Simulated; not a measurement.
Basis-set series for `FC(F)(F)C1=CC(C(F)(F)F)=[O+][In-]([F])([F])[O]1`. Total charge 0; spin multiplicity 1. In takes the def2 core potential. The geometry is a stationary point of PBE0-D4/def2-TZVP.

```json
{"functional": "PBE0-D4", "basis": "def2-SVP", "functions": "241", "energy (Eh)": "-1328.57829", "HOMO (eV)": "-8.92", "LUMO (eV)": "-3.64"}
{"functional": "PBE0-D4", "basis": "def2-QZVPP", "functions": "967", "energy (Eh)": "-1330.01288", "HOMO (eV)": "-8.98", "LUMO (eV)": "-3.77"}
{"functional": "ωB97M-V", "basis": "def2-SVP", "functions": "241", "energy (Eh)": "-1329.35603", "HOMO (eV)": "-10.98", "LUMO (eV)": "-1.47"}
{"functional": "ωB97M-V", "basis": "def2-QZVPP", "functions": "967", "energy (Eh)": "-1330.81273", "HOMO (eV)": "-11.08", "LUMO (eV)": "-1.65"}
```

Problem. Give the rows for def2-TZVPP. (Best estimate.)

Solution. The program gave:
```
functional       basis  functions  energy (Eh)  HOMO (eV)  LUMO (eV)
   PBE0-D4  def2-TZVPP        529  -1329.95220      -8.96      -3.74
   ωB97M-V  def2-TZVPP        529  -1330.75634     -11.06      -1.61
```

Wall-clock times of runs on this molecule (17 atoms): PBE0-D4/def2-SVP single point, 3.4 s on 11 threads; PBE0-D4/def2-TZVP relaxation, 37 s on one NVIDIA H100 GPU, with 11 threads. The processor was AMD EPYC 7R13. The hosts were shared, and the program was a development build.
